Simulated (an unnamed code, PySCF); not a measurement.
Species: AlH₃, charge 0, multiplicity 3. SMILES of the parent species: [AlH3]
Structure (B3LYP-D3(BJ)/def2-TZVP (unnamed code) minimum search):
```
Al
H 1 1.5884
H 1 1.8763 2 101.76
H 3 0.8286 1 77.24 2 92.70
```
Charge 0, spin multiplicity 3.

Dipole moments at this geometry, in debye (magnitudes).

| level | program | dipole (D) |
|---|---|---|
| SVWN5/def2-TZVPD | unnamed code | 0.77 |
| BLYP/def2-TZVPD | unnamed code | 0.79 |
| BP86/def2-TZVPD | PySCF | 0.81 |
| r2SCAN0/def2-TZVPD | unnamed code | 0.93 |
| HSE06/def2-TZVPD | unnamed code | [?] |
| CCSD(T)/aug-cc-pV(D+d)Z | unnamed code | [?] |

Problem. What belongs in the gaps?

Solution. 
- HSE06/def2-TZVPD, dipole (D): 0.87
- CCSD(T)/aug-cc-pV(D+d)Z, dipole (D): 0.96
